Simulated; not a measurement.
Results of a calculation; reference values are marked as such.
Al, configuration [Ne] 3s2 3p(up 0.75, down 0.25) (fractional occupations, a model configuration). Code: a radial shooting solver on a logarithmic mesh with Libxc functionals. Model: scalar-relativistic Kohn-Sham, BLYP, spin-polarised, spherical densities, point nucleus.

Normalised radial functions P(r) = r R(r), r in bohr:

| r | 3p up | 3p down |
|---|---|---|
| 0.01393 | 0.0025 | 0.0025 |
| 0.01813 | 0.0041 | 0.0041 |
| 0.02342 | 0.0066 | 0.0065 |
| 0.03026 | 0.0105 | 0.0104 |
| 0.03908 | 0.0166 | 0.0164 |
| 0.05049 | 0.0258 | 0.0254 |
| 0.06522 | 0.0392 | 0.0386 |
| 0.08424 | 0.0581 | 0.0573 |
| 0.1088 | 0.0836 | 0.0823 |
| 0.1406 | 0.1154 | 0.1137 |
| 0.1816 | 0.1517 | 0.1495 |
| 0.2364 | 0.1881 | 0.1853 |
| 0.3054 | 0.2129 | 0.2097 |
| 0.3945 | 0.2144 | 0.2111 |
| 0.5096 | 0.1798 | 0.1769 |
| 0.6583 | 0.1008 | 0.0990 |
| 0.8504 | -0.0217 | -0.0218 |
| 1.099 | -0.1751 | -0.1731 |
| 1.419 | -0.3354 | -0.3307 |
| 1.833 | -0.4711 | -0.4628 |
| 2.368 | -0.5471 | -0.5366 |
| 3.059 | -0.5387 | -0.5305 |
| 3.983 | -0.4486 | -0.4482 |
| 5.145 | -0.3162 | -0.3244 |
| 6.646 | -0.1832 | -0.1953 |
| 8.585 | -0.0844 | -0.0944 |
| 11.09 | -0.0295 | -0.0350 |

3p up: eigenvalue -2.684 eV, 1 radial node at r = 0.817 bohr, <r> = 3.45 bohr, 90 % of the charge inside 5.54 bohr. 3p down: eigenvalue -2.408 eV, 1 radial node at r = 0.816 bohr, <r> = 3.54 bohr, 90 % of the charge inside 5.73 bohr.

Timing: the run behind this took 0.13 s of wall time on one thread (processor not recorded).
